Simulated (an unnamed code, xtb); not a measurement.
# Redistribution: BH3 + C3H9BO → BH2(OH) + C3H9B

Species: BH3 `B`, singlet; C3H9BO `CCB(C)O`, singlet; BH2(OH), singlet; C3H9B `CBCC`, singlet. The partners trade H for OH; both sit on B, so the bond types are kept.

Shapes, held fixed at every level: PBE0-D4/def2-TZVP. Flexible molecules stand in one conformer, not always the lowest. Programs: unnamed code, xtb 6.7.1. The zero-point and thermal change to 298 K, harmonic and unscaled (PBE0-D4/def2-TZVP), is +2.0 kJ/mol.

| level | kind | ΔH(298 K) (kJ/mol) | less CCSD(T)/CBS estimate | core time (sum over the molecules) |
| --- | --- | --- | --- | --- |
| GFN2-xTB | semi-empirical | -10.3 | -9.2 | – |
| r2SCAN-D4/def2-TZVPP | meta-GGA | -4.4 | -3.3 | 48 s |
| BHLYP-D4/def2-TZVPP | global hybrid | -1.6 | -0.5 | 28 s |
| B2PLYP/def2-TZVPP | double hybrid | -4.5 | -3.4 | 53 s |
| MP2/def2-TZVPP | perturbation theory | -0.2 | +0.9 | – |
| CCSD(T)/def2-SVP | coupled cluster or CI | -2.4 | -1.3 | 60 s |
| CCSD/def2-SVP | coupled cluster or CI | -1.9 | -0.8 | – |
| CCSD(T)/def2-TZVPP | coupled cluster or CI | +0.1 | +1.2 | 36 min |
| CCSD(T)/CBS estimate | coupled cluster or CI | -1.1 | 0.0 | 42 min |

The highest level, CCSD(T)/CBS estimate, gives ΔH(298 K) = -1.1 kJ/mol; the levels span -10.3 to +0.1. That is about zero within the method's error. They disagree on the sign: 1 of 9 are positive. The column of differences is taken from that level and isn't an error. No measured value is set beside it here. The CBS estimate extrapolates MP2 from def2-TZVPP and def2-QZVPP and adds CCSD(T) − MP2 in the triple-zeta set, cores frozen. Core time is wall time times threads, on shared x86 and Arm servers, and rough.

Cost of the runs behind this, on various AMD EPYC, Arm Neoverse and Intel Xeon processors (where recorded), for example: CCSD(T)/def2-TZVPP single point in the unnamed code (4 runs, 4 to 14 atoms), 0.85 s to 5.4 min each on 2 to 4 threads. Some hosts were shared, and the unnamed code was a development build.
